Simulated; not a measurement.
Values are calculated unless marked as measured or tabulated.
All-electron atom: the lawrencium ion Lr54+ in [Kr] 4d10 4f3.

Code: a radial shooting solver on a logarithmic mesh with Libxc functionals. Model: non-relativistic Kohn-Sham, PBE, spin-polarised, spherical densities, point nucleus; open shells are filled with parallel spins first (spin-orbit coupling, left out, can overturn this in heavy ions); relativity is left out, which matters for an element this heavy.

Energy parts (eV):
part                       energy
total                  -857814.35
kinetic                 857731.70
electron-nucleus      -1892848.55
Hartree                 188494.59
exchange-correlation    -11192.09

Orbitals (lengths in bohr, moments of r in powers of bohr; <r^-3> diverges for s and p1/2):
| orbital | occ. | eigenvalue (eV) | <r^-3> | <r^4> | <r> |
|---|---|---|---|---|---|
| 1s up | 1 | -129676.0 | - | 2.078e-07 | 0.01467 |
| 1s down | 1 | -129676.0 | - | 2.078e-07 | 0.01467 |
| 2s up | 1 | -25197.53 | - | 0.00003187 | 0.06113 |
| 2s down | 1 | -25196.92 | - | 0.00003186 | 0.06112 |
| 2p up | 3 | -24549.46 | 40050 | 0.00001963 | 0.05148 |
| 2p down | 3 | -24549.11 | 40050 | 0.00001962 | 0.05147 |
| 3s up | 1 | -8485.509 | - | 0.0009463 | 0.1495 |
| 3s down | 1 | -8476.683 | - | 0.0009450 | 0.1494 |
| 3p up | 3 | -8169.403 | 9479 | 0.0008084 | 0.1413 |
| 3p down | 3 | -8161.470 | 9494 | 0.0008070 | 0.1412 |
| 3d up | 5 | -7582.967 | 1739 | 0.0005002 | 0.1219 |
| 3d down | 5 | -7577.412 | 1742 | 0.0004988 | 0.1218 |
| 4s up | 1 | -3881.995 | - | 0.01331 | 0.2959 |
| 4s down | 1 | -3875.410 | - | 0.01335 | 0.2962 |
| 4p up | 3 | -3731.857 | 3031 | 0.01291 | 0.2915 |
| 4p down | 3 | -3725.072 | 3020 | 0.01295 | 0.2917 |
| 4d up | 5 | -3458.598 | 536.3 | 0.01155 | 0.2792 |
| 4d down | 5 | -3451.074 | 533.9 | 0.01161 | 0.2796 |
| 4f up | 3 | -3105.404 | 154.6 | 0.008038 | 0.2520 |
| 4f down | 0 | -3095.647 | 154.3 | 0.008097 | 0.2523 |

The highest occupied level is 4f up at -3105.4 eV. The density falls to 0.001 e/bohr^3 at r = 0.82 bohr. Virial ratio -V/T = 2.00010. For comparison, the ionisation energy in NIST's Atomic Spectra Database is 3060 eV (theoretical). In exact Kohn-Sham theory the highest level is minus the ionisation energy, but local and semilocal functionals leave it too shallow, through self-interaction and a potential that decays too fast; potentials with the right tail come closer. Spin moment in Bohr magnetons: 3.

Run time: the calculation behind this needed 0.16 s of wall time on one thread (processor not recorded).
